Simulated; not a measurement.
Neutral radon, 86 electrons, occupied as [Hg] 6p5 6f1 (not the ground configuration). Method: scalar-relativistic Kohn-Sham, LDA (Slater exchange, Perdew-Wang correlation), spin-polarised, spherical densities, finite nucleus; open shells are filled with parallel spins first (spin-orbit coupling, left out, can overturn this in heavy ions); Fermi nuclear charge, rms radius 5.6915 fm; computed with a radial shooting solver on a logarithmic mesh with Libxc functionals. Some entries of the table are withheld. Estimate them.

| orbital | occ. | eigenvalue (hartree) | <r> (bohr) | r(max) (bohr) |
|---|---|---|---|---|
| 1s up | 1 | -3619.258 | 0.01505 | 0.009136 |
| 1s down | 1 | -3619.257 | 0.01505 | 0.009136 |
| 2s up | 1 | -659.4308 | 0.06330 | 0.05346 |
| 2s down | 1 | -659.4304 | 0.06330 | 0.05346 |
| 2p up | 3 | -559.7125 | 0.05801 | 0.04491 |
| 2p down | 3 | -559.7118 | 0.05801 | 0.04491 |
| 3s up | 1 | -161.9491 | 0.1633 | 0.1509 |
| 3s down | 1 | -161.9485 | 0.1633 | 0.1509 |
| 3p up | 3 | -133.7391 | 0.1660 | 0.1520 |
| 3p down | 3 | -133.7385 | 0.1660 | 0.1520 |
| 3d up | 5 | -106.5938 | 0.1506 | 0.1239 |
| 3d down | 5 | -106.5932 | 0.1506 | 0.1239 |
| 4s up | 1 | -38.80565 | 0.3570 | 0.3376 |
| 4s down | 1 | -38.80477 | 0.3570 | 0.3376 |
| 4p up | 3 | -29.56242 | 0.3819 | 0.3578 |
| 4p down | 3 | -29.56146 | 0.3819 | 0.3578 |
| 4d up | 5 | -19.38273 | 0.3990 | 0.3623 |
| 4d down | 5 | -19.38169 | 0.3990 | 0.3623 |
| 4f up | 7 | -8.27935 | 0.4072 | 0.3203 |
| 4f down | 7 | -8.27823 | 0.4072 | 0.3203 |
| 5s up | 1 | -7.71164 | 0.7684 | 0.7191 |
| 5s down | 1 | -7.70927 | 0.7683 | 0.7191 |
| 5p up | 3 | -5.00108 | 0.8704 | 0.8001 |
| 5p down | 3 | -4.99838 | 0.8701 | 0.8001 |
| 5d up | 5 | -2.00674 | 1.077 | 0.9354 |
| 5d down | 5 | -2.00157 | 1.075 | 0.9351 |
| 6s up | 1 | -1.10448 | (1) | (2) |
| 6s down | 1 | -1.08614 | (3) | (4) |
| 6p up | 3 | -0.55753 | 2.341 | 2.018 |
| 6p down | 2 | -0.53783 | 2.350 | 2.016 |
| 6f up | 1 | -0.01402 | 28.57 | (5) |
| 6f down | 0 | -0.01191 | 27.59 | (6) |

Answer. 
(1) 6s up <r> (bohr): 1.834
(2) 6s up r(max) (bohr): 1.637
(3) 6s down <r> (bohr): 1.831
(4) 6s down r(max) (bohr): 1.633
(5) 6f up r(max) (bohr): 31.57
(6) 6f down r(max) (bohr): 32.39

Run time: the run behind this took 0.47 s of wall time on one thread (processor not recorded).
